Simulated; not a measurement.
The protactinium ion Pa+, configuration [Rn] 5f2 7s2.

All-electron calculation, Dirac Kohn-Sham, exchange-only B88, spin-unpolarised, spherical densities, finite nucleus; open shells are shared between the two j in proportion to 2j + 1; Fermi nuclear charge, rms radius 5.6995 fm. Program: a radial shooting solver on a logarithmic mesh with Libxc functionals.

Energy parts (hartree):
total: -27282.5452
kinetic: 33182.3154
electron-nucleus: -70176.9918
Hartree: 10177.1093
exchange: -464.9780

Orbitals (lengths in bohr, moments of r in powers of bohr; r(90%) holds 90 % of the orbital's charge):
orbital      occ.  eigenvalue (hartree)  r(90%)  small-component weight
1s1/2           2             -4139.601  0.0257                1.24e-01
2s1/2           2             -770.1541  0.0909                2.92e-02
2p1/2           2             -743.1273  0.0788                2.94e-02
2p3/2           4             -609.8792  0.0922                2.49e-02
3s1/2           2             -193.8092   0.221                1.00e-02
3p1/2           2             -181.3586   0.213                9.97e-03
3p3/2           4             -150.7504   0.238                8.66e-03
3d3/2           4             -130.6711   0.213                8.56e-03
3d5/2           6             -124.4227   0.220                8.23e-03
4s1/2           2             -49.14897   0.467                3.61e-03
4p1/2           2             -43.52746   0.470                3.51e-03
4p3/2           4             -35.59297   0.521                3.01e-03
4d3/2           4             -26.53995   0.531                2.80e-03
4d5/2           6             -25.07597   0.546                2.68e-03
4f5/2           6             -13.18864   0.559                2.34e-03
4f7/2           8             -12.81130   0.567                2.29e-03
5s1/2           2             -10.98192   0.965                1.14e-03
5p1/2           2              -8.81588    1.01                1.05e-03
5p3/2           4              -6.96813    1.13                8.81e-04
5d3/2           4              -3.78691    1.30                6.91e-04
5d5/2           6              -3.51467    1.34                6.54e-04
6s1/2           2              -1.89316    2.15                2.76e-04
6p1/2           2              -1.27250    2.43                2.20e-04
6p3/2           4              -0.96992    2.78                1.70e-04
7s1/2           2              -0.33180    5.48                4.36e-05
5f5/2    0.857143              -0.31846    2.55                2.64e-04
5f7/2     1.14286              -0.29231    2.65                2.51e-04

The highest occupied level is 5f7/2 at -7.954 eV. Summed over all electrons, <r^2> = 86.71 bohr^2, which gives a Langevin (diamagnetic) susceptibility term of -68.7 x 10^-6 cm^3/mol. The density falls to 0.001 e/bohr^3 at r = 5.07 bohr.

Cost: the calculation behind this needed 0.25 s on one thread (processor not recorded).
